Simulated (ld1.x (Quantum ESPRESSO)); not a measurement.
Transferability test, TM potential for Np (Z = 93)

neptunium (Np), norm-conserving Troullier–Martins (Kleinman–Bylander form), made with ld1.x (Quantum ESPRESSO) 7.5 (LDA (PZ), scalar-relativistic). Core [Xe] 4f14 5d10 6s2, reference 5f4 6p6 6d2 7s1 7p0. Waves: 7s (bound): rc 3.05 bohr; 6d (bound): rc 3.55 bohr; 5f (bound): rc 1.35 bohr; 6p (bound): rc 1.60 bohr. Local part: the p channel. Core correction: a·sin(br)/r model core inside 1.15 bohr.

Energies are relative to the spin-unpolarised reference configuration 5f4 6p6 6d2 7s1 7p0; without spin polarisation the order of configurations can differ from experiment. Spin-polarised rows fill each open shell by Hund’s rule, majority spin first. Not all tests gave a result: 1 of 9 tests not solved or not reliable.

Task: Give the all-electron excitation energy and the error of the potential for: 5f4 6p6 6d1 7s1 7p0; 5f4 6p6 6d1 7s0 7p0; 5f4 6p6 6d1.5 7s1.5 7p0; 5f4 6p6 6d2 7s0 7p0; 5f4 6p6 6d1 7s1.5 7p0; 5f3 6p6 6d1 7s2 7p0; 5f4 6p6 6d2 7s1 7p0 (spin-polarised); 5f4 6p6 6d1 7s2 7p0 (spin-polarised).

Result:

```csv
valence configuration,charge,ΔE all-electron (eV),error AE − PS (meV)
5f4 6p6 6d1 7s1 7p0,+1,4.912,+14
5f4 6p6 6d1 7s0 7p0,+2,17.469,-15
5f4 6p6 6d1.5 7s1.5 7p0,0,-1.087,+0.6
5f4 6p6 6d2 7s0 7p0,+1,6.618,-9.0
5f4 6p6 6d1 7s1.5 7p0,+0.5,0.731,+7.4
5f3 6p6 6d1 7s2 7p0,+1,7.627,+483
5f4 6p6 6d2 7s1 7p0 (spin-polarised),0,-3.319,+334
5f4 6p6 6d1 7s2 7p0 (spin-polarised),0,-4.399,+342
```

Levels in the configuration 5f3 6p6 6d1 7s2 7p0:

```csv
level,all-electron (eV),pseudo (eV)
5f,-15.433,-13.931
6p,-33.987,-32.657
6d,-10.065,-9.270
7s,-10.902,-10.567
```

Cost: the run behind this took 2.3 s of wall time on one thread (processor not recorded).
